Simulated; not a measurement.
C₄H₁₂N₂Sb, charge +1, triplet, geometry from GFN2-xTB of the parent state (a state made from the parent by changing its charge; the spin is typed, not shown lowest) (all electrons, no relativity); HF/STO-3G.

Input for the program:
Input:
```yaml
crystal:
  periodic: [false, false, false]
  atoms:
    - {symbol: Sb, position_ang: [0.23764680, -0.09261147, 0.77843802]}
    - {symbol: N, position_ang: [-0.52305611, 1.56822298, -0.16899013]}
    - {symbol: C, position_ang: [-0.73621053, 1.60312201, -1.58608888]}
    - {symbol: C, position_ang: [-0.18680246, 2.84829050, 0.38618458]}
    - {symbol: H, position_ang: [-1.57698239, 2.26545250, -1.81429636]}
    - {symbol: H, position_ang: [0.14248226, 1.97216852, -2.13270682]}
    - {symbol: H, position_ang: [-0.97408735, 0.59766838, -1.92268459]}
    - {symbol: H, position_ang: [0.72834947, 3.26937282, -0.05140883]}
    - {symbol: H, position_ang: [-1.00165608, 3.55544295, 0.20457249]}
    - {symbol: H, position_ang: [-0.04366713, 2.75342243, 1.46142684]}
    - {symbol: N, position_ang: [-0.20021421, -1.32754175, -0.84810534]}
    - {symbol: C, position_ang: [-0.78307819, -2.59928286, -0.49728625]}
    - {symbol: C, position_ang: [0.87981648, -1.50517900, -1.79027345]}
    - {symbol: H, position_ang: [-1.21864367, -3.05064239, -1.39312358]}
    - {symbol: H, position_ang: [-0.05339321, -3.31042188, -0.08556942]}
    - {symbol: H, position_ang: [-1.57529242, -2.44540605, 0.23285111]}
    - {symbol: H, position_ang: [1.65872818, -2.18868820, -1.42397002]}
    - {symbol: H, position_ang: [0.48088329, -1.92113436, -2.72027085]}
    - {symbol: H, position_ang: [1.33383221, -0.54052244, -2.01070625]}
basis:
  gaussian:
    orbitals: STO-3G
hamiltonian:
  xc: hf
total_charge: 1
magnetization: {spin_polarized: false, initial_magnetization: 2}
```

The log (banner, timings and long lists left out):

```
Functional definition: HF
878 factors; integrals over basis functions are off by at most 3.5e-5 eV
mean field evaluation 1: about -177287.0675 eV, gradient 1.9e1 eV
mean field evaluation 2: about -177287.4878 eV, gradient 1.9e1 eV
mean field evaluation 4: about -177289.5383 eV, gradient 4.9e0 eV
mean field evaluation 8: about -177289.8819 eV, gradient 3.9e-1 eV
mean field evaluation 16: about -177289.8840 eV, gradient 2.6e-5 eV
mean field evaluation 32: about -177290.0023 eV, gradient 1.6e-5 eV
mean field evaluation 64: about -177286.0884 eV, gradient 1.1e0 eV
mean field -177290.00225773 eV, -6515.2874114917 hartree, gradient 1.5e-5 eV, S^2 2.000000; 1 other end points of the search recorded, 0 dependent functions left out
reference -177290.00225773 eV, -6515.2874114917 hartree; 51, 49 occupied and 18, 20 virtual orbitals, 878 factors
Total energy: -177290.00225773 eV, -6515.2874114917 hartree
```
